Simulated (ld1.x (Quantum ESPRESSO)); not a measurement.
## Al: excitation energies, all-electron against PAW

| Quantity | Value |
| --- | --- |
| Element | Al |
| Generator | ld1.x (Quantum ESPRESSO) 7.5 |
| Type | PAW |
| Functional | PBEsol |
| Relativity | scalar-relativistic |
| Frozen core | [Ne] |
| Valence charge | 3 |
| Reference configuration | 3s2 3p1 |
| Partial waves | 3s (bound): rcut 2.15, rcutus 2.25 bohr; 3s channel at 0.45 Ry: rcut 2.15, rcutus 2.25 bohr; 3p (bound): rcut 1.70, rcutus 1.85 bohr; 3p channel at 0.6 Ry: rcut 1.70, rcutus 1.85 bohr; 3d channel at 0.05 Ry: rcut 1.50, rcutus 1.75 bohr; 3d channel at 2.6 Ry: rcut 1.50, rcutus 1.75 bohr |
| Local potential | all-electron potential smoothed inside 2.10 bohr (lloc = -1) |
| Core correction | a·sin(br)/r model core inside 0.95 bohr |
| Augmentation charge | PSQ, inside the norm-conserving radii |

Energies are relative to the spin-unpolarised reference configuration 3s2 3p1; without spin polarisation the order of configurations can differ from experiment. The frozen-core shift is the all-electron ΔE with the core orbitals held at their reference shape minus the fully relaxed ΔE.

```tsv
valence configuration	charge	ΔE all-electron (eV)	error AE − PS (meV)	frozen-core shift (meV)
3s2 3p0	+1	5.736	-1.0	+1.0
3s1 3p0	+2	24.906	-22	+23
3s2 3p0.5	+0.5	2.074	-0.2	+0.1
3s1 3p2	0	5.119	-1.6	+1.7
3s1 3p1	+1	11.527	-4.8	+5.1
3s0 3p3	0	10.405	-6.5	+6.8
3s2 3p1.3	-0.3	-0.568	0.0	0.0
```

Levels in the configuration 3s2 3p0:

| level | all-electron (eV) | pseudo (eV) |
| --- | --- | --- |
| 3s | -14.774 | -14.779 |

Cost: the calculation behind this took 1.7 s (wall time) on one thread (processor not recorded).
